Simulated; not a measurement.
```yaml
crystal:
  periodic: [false, false, false]
  atoms:
    - {symbol: Si, position_ang: [-1.543608, -1.546168, 1.249327]}
    - {symbol: Sn, position_ang: [1.739131, -1.742505, -1.827381]}
    - {symbol: Sn, position_ang: [-1.745659, 1.733210, -1.829335]}
    - {symbol: Sn, position_ang: [1.598569, 1.606128, 1.313443]}
    - {symbol: Sn, position_ang: [-3.128861, -0.083637, -0.193180]}
    - {symbol: Sn, position_ang: [-0.077542, -3.128212, -0.193135]}
    - {symbol: Sn, position_ang: [-0.083023, -0.079361, 2.815289]}
    - {symbol: Sn, position_ang: [3.289393, 0.015895, -0.278346]}
    - {symbol: Sn, position_ang: [0.004089, 3.292037, -0.279340]}
    - {symbol: H, position_ang: [-2.419784, -2.423549, 2.118910]}
    - {symbol: H, position_ang: [0.867955, -0.835992, -3.020059]}
    - {symbol: H, position_ang: [2.746647, -2.875317, -2.673566]}
    - {symbol: H, position_ang: [-2.878168, 2.736137, -2.681176]}
    - {symbol: H, position_ang: [-0.831161, 0.863186, -3.016781]}
    - {symbol: H, position_ang: [2.560864, 2.568695, 2.400476]}
    - {symbol: H, position_ang: [-4.146947, -1.110648, -1.153188]}
    - {symbol: H, position_ang: [-4.159540, 0.819576, 0.872075]}
    - {symbol: H, position_ang: [-1.103514, -4.144909, -1.155833]}
    - {symbol: H, position_ang: [0.823859, -4.160469, 0.872050]}
    - {symbol: H, position_ang: [0.867587, -1.107341, 3.841838]}
    - {symbol: H, position_ang: [-1.115387, 0.870123, 3.838591]}
    - {symbol: H, position_ang: [4.327147, -0.916244, 0.755631]}
    - {symbol: H, position_ang: [4.309898, 1.004731, -1.276410]}
    - {symbol: H, position_ang: [-0.930964, 4.327960, 0.753623]}
    - {symbol: H, position_ang: [0.991220, 4.314174, -1.277425]}
basis:
  gaussian: {orbitals: def2-TZVP, initial_orbitals: start.molden}
hamiltonian: {xc: pbe0, dispersion: d4}
scf: {omitted_lower_state_checks: [starts]}
output: {forces: true, orbitals: {seedname: orbitals}}
```

The file start.molden holds the orbitals of an earlier run on this structure, at another level or in another basis.

```sh
$ dft run in.yaml --threads 4 --pin off --events-out ev --progress --plain --max-ram 6963MiB
```

Problem. Does this run fit into the memory that it is given?

Solution. No. It has 533 basis functions, and the program plans for 9 GiB where 7 GiB are given.

Time and hardware: the PBE0-D4/def2-TZVP single point behind this (25 atoms in its input) lasted 21 s of wall time on 4 threads of Arm Neoverse V2. The host was shared, so the time is rough. The program was a development build.
